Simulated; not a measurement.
Ba26+, 30 electrons, occupied as [Ar] 3d10 4s1.5 4d0.5 (fractional occupations, a model configuration).

Calculated with a radial shooting solver on a logarithmic mesh with Libxc functionals: Dirac Kohn-Sham, RPBE, spin-unpolarised, spherical densities, finite nucleus; open shells fill j = l - 1/2 first; Fermi nuclear charge, rms radius 4.8378 fm.

Energy parts (eV):
| part | energy |
|---|---|
| total | -212468.45 |
| kinetic | 227284.34 |
| electron-nucleus | -490113.63 |
| Hartree | 54971.33 |
| exchange-correlation | -4610.48 |

Orbitals (lengths in bohr, moments of r in powers of bohr):
orbital  occ.  eigenvalue (eV)      <r^4>  small-component weight
1s1/2       2        -38091.15  2.073e-06                4.28e-02
2s1/2       2        -6722.176  0.0003425                9.27e-03
2p1/2       2        -6385.445  0.0002164                9.30e-03
2p3/2       4        -6002.042  0.0002653                8.78e-03
3s1/2       2        -2032.159    0.01335                2.89e-03
3p1/2       2        -1891.433    0.01235                2.83e-03
3p3/2       4        -1814.632    0.01430                2.69e-03
3d3/2       4        -1571.043    0.01065                2.58e-03
3d5/2       6        -1554.336    0.01114                2.54e-03
4s1/2     1.5        -923.0208     0.2198                1.15e-03
4p1/2       0        -867.1551     0.2313                1.11e-03
4p3/2       0        -844.4245     0.2567                1.08e-03
4d3/2     0.5        -752.4163     0.2711                9.90e-04
4d5/2       0        -747.5945     0.2788                9.81e-04
4f5/2       0        -647.0610     0.2428                7.95e-04
4f7/2       0        -646.0035     0.2450                7.92e-04
5s1/2       0        -530.8021      1.784                6.26e-04
5d3/2       0        -452.0644      2.358                5.58e-04
5d5/2       0        -449.8333      2.406                5.55e-04

The highest occupied level is 4d3/2 at -752.42 eV. The configuration is held as typed, so some empty levels lie below it. The electron density at the nucleus is 3.231e+05 e/bohr^3. The density falls to 0.001 e/bohr^3 at r = 1.34 bohr.

Run time: the run behind this took 0.12 s of wall time on one thread (processor not recorded).
